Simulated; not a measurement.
Results of a calculation; reference values are marked as such.
All-electron atom: S+ in [Ne] 3s2 3p3 (the NIST ground configuration). Code: a radial shooting solver on a logarithmic mesh with Libxc functionals. Model: scalar-relativistic Kohn-Sham, PBE, spin-unpolarised, spherical densities, point nucleus.

Radial electron density D(r) = 4 pi r^2 rho(r):

| r (bohr) | D(r) (e/bohr) |
|---|---|
| 0.003528 | 0.3900 |
| 0.004485 | 0.6092 |
| 0.005747 | 0.9575 |
| 0.007306 | 1.467 |
| 0.009287 | 2.218 |
| 0.0119 | 3.339 |
| 0.01513 | 4.851 |
| 0.01923 | 6.854 |
| 0.02465 | 9.441 |
| 0.03133 | 12.30 |
| 0.03983 | 15.15 |
| 0.05104 | 17.46 |
| 0.06489 | 18.38 |
| 0.08249 | 17.56 |
| 0.1057 | 15.23 |
| 0.1344 | 12.85 |
| 0.1708 | 12.09 |
| 0.2189 | 13.81 |
| 0.2783 | 16.58 |
| 0.3538 | 17.63 |
| 0.4533 | 14.93 |
| 0.5763 | 9.715 |
| 0.7326 | 5.039 |
| 0.9314 | 3.018 |
| 1.193 | 3.106 |
| 1.517 | 3.281 |
| 1.929 | 2.527 |
| 2.472 | 1.297 |
| 3.142 | 0.4547 |
| 3.994 | 0.1039 |
| 5.119 | 0.01297 |
| 6.507 | 0.0008718 |

D(r) has 3 maxima, at r = 0.0654, 0.340, 1.42 bohr, and minima at 0.164, 1.02 bohr, inside which lie 2.19, 10.37 electrons.

Run time: the calculation behind this took 0.04 s (wall time) on one thread of Intel Xeon 6975P-C. The host was shared with other jobs.
